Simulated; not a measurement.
Reactions of `B[SiH2]OBF`.

Isolated molecules relaxed with PBE0-D4/def2-TZVP; ΔE leaves out vibrations. CBS: MP2 limit from def2 TZ/QZ plus the TZ coupled-cluster correction, frozen cores. This one scheme is used for every species. Elements past krypton have def2 core potentials. For Ge, Sn outer-core shells are correlated without core-valence functions, which leaves a few kJ/mol of doubt a bond. Scalar relativity is left out up to krypton. One conformer a species, not always the lowest.

(1) Order these by ΔE at CCSD(T)/CBS, lowest first. (An estimate is asked.)
A. `B[SiH2]OBF` + H₂ → `BO[SiH2]B` + H–F
B. `B[SiH2]OBF` + `N[SiH2]F` → `B[SiH2]N[SiH2]F` + `OBF`
C. `B[SiH2]OBF` + `[CH3][GeH]([NH2])[F]` → `B[NH][GeH]([CH3])[F]` + `FBO[SiH3]`
D. `B[SiH2]OBF` + SiH₄ → `FBO[SiH2][SiH3]` + BH₃
E. `B[SiH2]OBF` + `[SiH3][SnH3]` → `F[BH][SnH2][SiH3]` + `B[SiH2]O`

Largest T1 diagnostic: 0.014, for `F[BH][SnH2][SiH3]`.

Results:

(1) C (-39.4 kcal/mol), D (-3.4 kcal/mol), B (+9.1 kcal/mol), A (+32.2 kcal/mol), E (+39.9 kcal/mol).

Wall-clock times of runs on species here: PBE0-D4/def2-TZVP vibrational analysis (15 runs), 0.15 s to 4.8 min each. They ran on 2 to 4 threads of various AMD EPYC, Arm Neoverse and Intel Xeon processors (where recorded). Some shared hosts; development build.
